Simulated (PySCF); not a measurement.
Isomers of C2H6OSSi, one GFN2-xTB conformer each. Single-point energies are computed at PBE0/pcSseg-1 (PySCF, gas phase, no added dispersion term), electronic only.

```json
{"SMILES": "C=C[Si@@H](O)S", "GFN2-xTB relative energy (kJ/mol)": "13.5"}
{"SMILES": "CC(=S)[SiH2]O", "GFN2-xTB relative energy (kJ/mol)": "42.4"}
{"SMILES": "CC(=O)S[SiH3]", "GFN2-xTB relative energy (kJ/mol)": "0.0"}
```

Conformers: `[CH2:1]=[CH:2][Si@@H:3]([OH:4])[SH:5]` with C1–C2–Si3–O4 150°, C2–Si3–O4–H 151°, C2–Si3–S5–H 58°; `[CH3:1][C:2](=[S:3])[SiH2:4][OH:5]` with C1–C2–Si4–O5 180°, C2–Si4–O5–H 0°; `[CH3:1][C:2](=[O:3])[S:4][SiH3:5]` with C1–C2–S4–Si5 180°.

Task: What does PBE0/pcSseg-1 give for the same structures?

Result: 
```csv
SMILES,PBE0/pcSseg-1 E (Eh),PBE0/pcSseg-1 (kJ/mol),GFN2-xTB (kJ/mol),point group
C=C[Si@@H](O)S,-842.29331,0.0,13.5,C1
CC(=O)S[SiH3],-842.26638,70.7,0.0,Cs
CC(=S)[SiH2]O,-842.26460,75.4,42.4,Cs
```

GFN2-xTB puts CC(=O)S[SiH3] lowest instead; measured from each level's own lowest isomer, the values differ by up to 70.7 kJ/mol (CC(=O)S[SiH3]: 0.0 against 70.7). As drawn, the lowest has an S–H bond and a C=C bond outside aromatic rings, which the highest lacks; the highest has a C=S bond, which the lowest lacks. Neighbours about 10 kJ/mol apart or less (CC(=O)S[SiH3] and CC(=S)[SiH2]O) can change places with a better method, another conformer or zero-point energy.

Task: Which frontier levels, dipoles and rotational constants go with these structures?

Result: 
```json
{"SMILES": "C=C[Si@@H](O)S", "HOMO (eV, PBE0/pcSseg-1)": "-7.26", "LUMO (eV)": "-0.73", "dipole (D)": "1.04", "A, B, C (MHz)": "4051, 2181, 1551"}
{"SMILES": "CC(=O)S[SiH3]", "HOMO (eV, PBE0/pcSseg-1)": "-7.78", "LUMO (eV)": "-0.75", "dipole (D)": "1.11", "A, B, C (MHz)": "6208, 2313, 1740"}
{"SMILES": "CC(=S)[SiH2]O", "HOMO (eV, PBE0/pcSseg-1)": "-6.70", "LUMO (eV)": "-2.59", "dipole (D)": "2.18", "A, B, C (MHz)": "4352, 2427, 1603"}
```

Time and hardware: 3 timed runs behind this (PBE0/pcSseg-1 NMR shielding; inputs of 11 atoms) took 7.2 to 43 s of wall time each, on one thread of Intel Xeon 6975P-C or Intel Xeon at 2.5 GHz (where recorded). Some hosts were shared with other jobs.
